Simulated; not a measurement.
Coulomb parameter of the 5f shell of the plutonium ion Pu3+ in the model configuration [Rn] 5f4 7p1, as a second difference U = [E(n + 0.5) + E(n - 0.5) - 2 E(n)] / (0.5)^2 with all orbitals relaxed. "Bare": the charge of the atom changes with n. "Screened": the 7p shell takes up the change at fixed total charge, which measures U(5f,5f) + U(7p,7p) - 2 U(5f,7p). All-electron calculation, scalar-relativistic Kohn-Sham, PBE, spin-unpolarised, spherical densities, point nucleus. Program: a radial shooting solver on a logarithmic mesh with Libxc functionals.

| case | configuration | E - E(n) (eV) |
|---|---|---|
| start | [Rn] 5f4 7p1 | 0.000 |
| bare +0.5 | [Rn] 5f4.5 7p1 | -15.943 |
| bare -0.5 | [Rn] 5f3.5 7p1 | 19.601 |
| screened +0.5 | [Rn] 5f4.5 7p0.5 | -7.799 |
| screened -0.5 | [Rn] 5f3.5 7p1.5 | 9.120 |

U(bare) = 14.633 eV, U(screened by 7p) = 5.281 eV, against the Slater integral F0(5f,5f) = 20.043 eV with frozen orbitals.

Timing: 5 timed runs behind this took 0.26 to 0.27 s of wall time each (median 0.27 s), on one thread (processor not recorded).
